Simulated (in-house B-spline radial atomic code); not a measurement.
The outermost shell (largest non-relativistic mean radius) with and without relativity; Dirac values are averaged over j. Computed with a B-spline radial code for spherical atoms: non-relativistic Hartree-Fock and Dirac-Hartree-Fock, averages of the configuration (point nuclei without relativity, finite nuclei with it).

| ion | configuration | outermost shell | radius non-relativistic (bohr) | radius Dirac (bohr) | radius change (%) | level non-relativistic (eV) | level Dirac (eV) | spin-orbit splitting (eV) |
| --- | --- | --- | --- | --- | --- | --- | --- | --- |
| Be | [He] 2s2 | 2s | 2.6494 | 2.6489 | -0.017797 | -8.416 | -8.4171 | - |
| O | [He] 2s2 2p4 | 2p | 1.2391 | 1.2391 | -0.00099783 | -16.767 | -16.758 | 0.039202 |
| Fe | [Ar] 3d6 4s2 | 4s | 3.2416 | 3.2046 | -1.1414 | -7.078 | -7.1761 | - |
| Ru | [Kr] 4d7 5s1 | ? | ? | ? | ? | ? | ? | ? |
| Pd | [Kr] 4d10 | ? | ? | ? | ? | ? | ? | ? |
| Tb | [Xe] 4f9 6s2 | 6s | 4.7417 | 4.4791 | -5.539 | -4.753 | -5.0473 | - |
| Ho | [Xe] 4f11 6s2 | 6s | 4.6567 | 4.3763 | -6.0201 | -4.840 | -5.1672 | - |
| Re | [Xe] 4f14 5d5 6s2 | 6s | 3.6942 | 3.277 | -11.292 | -6.386 | -7.5724 | - |
| Md | [Rn] 5f13 7s2 | ? | ? | ? | ? | ? | ? | ? |
| Ts | [Rn] 5f14 6d10 7s2 7p5 | 7p | 2.9825 | 2.8222 | -5.3754 | -9.574 | -10.781 | 9.8208 |

Question: Fill in the row of Ru.

Answer: outermost shell: 5s; radius non-relativistic (bohr): 3.8772; radius Dirac (bohr): 3.6971; radius change (%): -4.6439; level non-relativistic (eV): -5.698; level Dirac (eV): -6.0737.

Question: Fill in the row of Pd.

Answer: outermost shell: 4d; radius non-relativistic (bohr): 1.5331; radius Dirac (bohr): 1.5504; radius change (%): 1.1312; level non-relativistic (eV): -9.143; level Dirac (eV): -8.928; spin-orbit splitting (eV): 0.5648.

Question: Fill in the row of Md.

Answer: outermost shell: 7s; radius non-relativistic (bohr): 4.8978; radius Dirac (bohr): 4.0807; radius change (%): -16.684; level non-relativistic (eV): -4.607; level Dirac (eV): -5.6223.

Cost: 20 timed runs behind this took 0.02 to 3.8 s of wall time each (median 0.29 s), on one thread (processor not recorded).
